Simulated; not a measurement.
Values are calculated unless marked as measured or tabulated.
Pu IV, 91 electrons, occupied as [Rn] 5f5. Level of theory: scalar-relativistic Kohn-Sham, PBE, spin-unpolarised, spherical densities, point nucleus (a radial shooting solver on a logarithmic mesh with Libxc functionals).

Unscreened Slater integrals over Kohn-Sham orbitals (eV).

\begin{tabular}{lr}
integral & value \\ \hline
F0(5f,5f) & 19.201 \\
F2(5f,5f) & 9.4853 \\
F4(5f,5f) & 6.1579 \\
F6(5f,5f) & 4.5061 \\
F0(5f,6p) & 15.880 \\
F2(5f,6p) & 7.2465 \\
G2(5f,6p) & 5.0246 \\
G4(5f,6p) & 3.6799 \\
F0(5f,6s) & 18.099 \\
G3(5f,6s) & 5.9226 \\
F0(5f,5d) & 22.728 \\
F2(5f,5d) & 10.605 \\
F4(5f,5d) & 6.7769 \\
G1(5f,5d) & 12.454 \\
G3(5f,5d) & 7.6770 \\
G5(5f,5d) & 5.4716 \\
F0(6p,6p) & 14.304 \\
F2(6p,6p) & 7.8548 \\
F0(6p,6s) & 15.586 \\
G1(6p,6s) & 9.7164 \\
F0(6p,5d) & 17.429 \\
F2(6p,5d) & 5.8095 \\
G1(6p,5d) & 1.7012 \\
G3(6p,5d) & 1.6273 \\
F0(6s,6s) & 17.487 \\
F0(6s,5d) & 20.575 \\
G2(6s,5d) & 3.5654 \\
F0(5d,5d) & 29.062 \\
F2(5d,5d) & 15.400 \\
F4(5d,5d) & 10.496 \\
\end{tabular}

Derived for the open shells (J is the average intra-shell exchange parameter used in DFT+U). 5f: F4/F2 = 0.649, F6/F2 = 0.475, J = (286 F2 + 195 F4 + 250 F6)/6435 = 0.7832 eV.

The calculation behind this took 0.2 s on one thread (processor not recorded).
